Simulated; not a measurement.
Reactions of `BNCC=C`.

Gas-phase electronic energies from the program, PBE0-D4/def2-TZVP geometries. CCSD(T)/CBS is the MP2 limit (def2-TZVPP, def2-QZVPP) plus CCSD(T) − MP2 in def2-TZVPP, frozen cores. This one scheme is used for every species. Functionals use def2-TZVPP. For Br outer-core shells are correlated without core-valence functions, which leaves a few kJ/mol of doubt a bond. Scalar relativity is left out up to krypton. One conformer a species, not always the lowest.

| reaction | CCSD/CBS(def2) (kJ/mol) | B2PLYP (kJ/mol) | r2SCAN-D4 (kJ/mol) |
| --- | --- | --- | --- |
| `BNCC=C` + `C[SiH](S)Cl` → `BS[SiH](C)Cl` + `C=CCN` | 72 | 75 | 71 |
| `BNCC=C` + `OCF` → `C=CCOCF` + `BN` | 13 | 10 | 9 |
| `BNCC=C` + `O[SiH](O)[SiH3]` → `BO[SiH](O)[SiH3]` + `C=CCN` | 24 | 28 | 30 |
| `BNCC=C` + H₂O → `BNCO` + ethylene | 40 | 32 | 34 |
| `BNCC=C` + CH₃SH → `C=CSC` + `BNC` | 9 | 3 | -3 |
| `BNCC=C` + `C=C=CN` → `BNC=C=C` + `C=CCN` | 8 | 10 | 11 |
| `BNCC=C` + `CNCF` → `BN(C)CF` + `C=CCN` | 18 | 23 | 24 |
| `BNCC=C` + HBr → `C=CCBr` + `BN` | -13 | -17 | -16 |
| `BNCC=C` + H₂S → `BNCS` + ethylene | 25 | 23 | 23 |
| `BNCC=C` + `N[SiH2]F` → `BN[SiH2]F` + `C=CCN` | 31 | 33 | 35 |

(1) Give the CCSD(T)/CBS values in the same order. (An estimate is asked.)

Largest T1 diagnostic: 0.014, for `BNC=C=C`.

Results:

(1) The program gave: 70, 13, 26, 41, 6, 9, 18, -14, 24, 32 kJ/mol.

Wall-clock times of runs on species here (2 to 13 atoms): PBE0-D4/def2-TZVPP single point (25 runs), 0.2 to 4.5 s each on 2 to 4 threads; PBE0-D4/def2-TZVP vibrational analysis (22 runs), 0.8 s to 3.3 min each on 2 to 4 threads, plus one NVIDIA H100 GPU for one of the runs. They ran on various AMD EPYC, Arm Neoverse and Intel Xeon processors (where recorded). Some hosts and some GPUs were shared, and the program was a development build.
